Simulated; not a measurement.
No20+, configuration [Hg] 5f2 (the NIST ground configuration).

Method: non-relativistic Kohn-Sham, TPSS, spin-polarised, spherical densities, point nucleus; open shells are filled with parallel spins first (spin-orbit coupling, left out, can overturn this in heavy ions); meta-GGA in the generalised Kohn-Sham scheme; relativity is left out, which matters for an element this heavy; computed with a radial shooting solver on a logarithmic mesh with Libxc functionals.

Energy parts (hartree):
total: -32658.8117
kinetic: 32653.7398
electron-nucleus: -76093.5860
Hartree: 11277.2330
exchange-correlation: -496.1985

Orbitals (lengths in bohr, moments of r in powers of bohr; <r^-3> diverges for s and p1/2):
orbital  occ.  eigenvalue (hartree)  <r^-3>
1s down     1             -4593.179       -
1s up       1             -4593.179       -
2s up       1             -827.3378       -
2s down     1             -827.3366       -
2p up       3             -803.5584   38820
2p down     3             -803.5577   38820
3s up       1             -228.2080       -
3s down     1             -228.1817       -
3p up       3             -216.3586    8993
3p down     3             -216.3346    8994
3d up       5             -194.2951    1655
3d down     5             -194.2772    1655
4s up       1             -72.83659       -
4s down     1             -72.83059       -
4p up       3             -67.15574    2459
4p down     3             -67.14819    2459
4d up       5             -56.54575   422.4
4d down     5             -56.53429   422.4
4f up       7             -41.75312   115.7
4f down     7             -41.73188   115.7
5s up       1             -28.26570       -
5s down     1             -28.18653       -
5p up       3             -25.83595   694.7
5p down     3             -25.75413   696.1
5d up       5             -21.44623   109.2
5d down     5             -21.36028   109.5
5f up       2             -15.85368   24.65
5f down     0             -15.76560   24.66
6s up       1             -14.27890       -
6s down     1             -14.22671       -

The highest occupied level is 6s down at -387.13 eV. The configuration is held as typed, so some empty levels lie below it. Virial ratio -V/T = 2.00016. The spin density at the nucleus is -0.614 e/bohr^3 (1s 0.007, 2s -0.266, 3s -0.951, 4s -0.049, 5s -1.610, 6s 2.255). For comparison, the ionisation energy in NIST's Atomic Spectra Database is 448 eV (theoretical). In exact Kohn-Sham theory the highest level is minus the ionisation energy, but local and semilocal functionals leave it too shallow, through self-interaction and a potential that decays too fast; potentials with the right tail come closer. The density falls to 0.001 e/bohr^3 at r = 2.07 bohr. Spin moment in Bohr magnetons: 2. The electron density at the nucleus is 7.692e+05 e/bohr^3.

Timing: the calculation behind this took 0.29 s of wall time on one thread (processor not recorded).
